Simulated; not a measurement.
Task: The mean radii <r> (bohr) of the occupied orbitals of an atom or ion are listed with their occupations. All-electron calculation, Dirac Kohn-Sham, relativistic LDA (MacDonald-Vosko exchange, VWN5 correlation), spin-unpolarised, spherical densities, finite nucleus; Fermi nuclear charge, rms radius of each element as measured or else 0.836 A^(1/3) + 0.57 fm. Program: a radial shooting solver on a logarithmic mesh with Libxc functionals.

orbital  occ.      <r>
1s1/2       2  0.01488
2s1/2       2  0.06177
2p1/2       2  0.05034
2p3/2       4  0.05984
3s1/2       2   0.1597
3p1/2       2   0.1504
3p3/2       4   0.1671
3d3/2       4   0.1445
3d5/2       6   0.1495
4s1/2       2   0.3327
4p1/2       2   0.3293
4p3/2       4   0.3570
4d3/2       4   0.3470
4d5/2       6   0.3548
4f5/2       2   0.3273

Name the element and its charge. Open shells, if any, fill j = l - 1/2 first.

Result: Z = 87, francium, charge +39: Fr39+ in [Kr] 4d10 4f2. The 1s radius gives Z: for a bare nucleus <r> = (2 gamma + 1)/(2Z) with gamma = sqrt(1 - (Z/c)^2), 0.01463 bohr for Z = 87, and screening makes it slightly larger (0.01488 here). The occupations add up to 48, and the charge is Z minus that.

Timing: the run behind this took 0.11 s on one thread (processor not recorded).
